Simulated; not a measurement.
Task: These are the eigenvalues of the occupied orbitals of an atom or ion with whole-number occupations (eV). Method: Dirac Kohn-Sham, PBE, spin-unpolarised, spherical densities, finite nucleus; Fermi nuclear charge, rms radius of each element as measured or else 0.836 A^(1/3) + 0.57 fm; computed with a radial shooting solver on a logarithmic mesh with Libxc functionals.

| orbital | eigenvalue |
|---|---|
| 1s1/2 | -155355.1 |
| 2s1/2 | -32020.43 |
| 2p1/2 | -31127.75 |
| 2p3/2 | -24291.51 |
| 3s1/2 | -9857.914 |
| 3p1/2 | -9438.842 |
| 3p3/2 | -7804.245 |
| 3d3/2 | -7151.270 |
| 3d5/2 | -6843.807 |
| 4s1/2 | -4025.225 |
| 4p1/2 | -3828.381 |
| 4p3/2 | -3342.754 |
| 4d3/2 | -3036.363 |
| 4d5/2 | -2947.760 |
| 4f5/2 | -2559.045 |
| 4f7/2 | -2532.195 |

Which element is it, and in what charge state? The configuration may be excited. Open shells, if any, fill j = l - 1/2 first.

Result: Z = 103, lawrencium, charge +48: Lr48+ in [Kr] 4d10 4f9. The list shows which subshells hold electrons but not how many an open one holds; the 1s level, -5709.2 hartree, gives Z - s = 106.9 by -(Z - s)^2/2, which with screening and relativity narrows Z to a few neighbours, and the depths of the outer levels then fix element, charge and occupations together.

Time and hardware: the run behind this needed 0.14 s of wall time on one thread (processor not recorded).
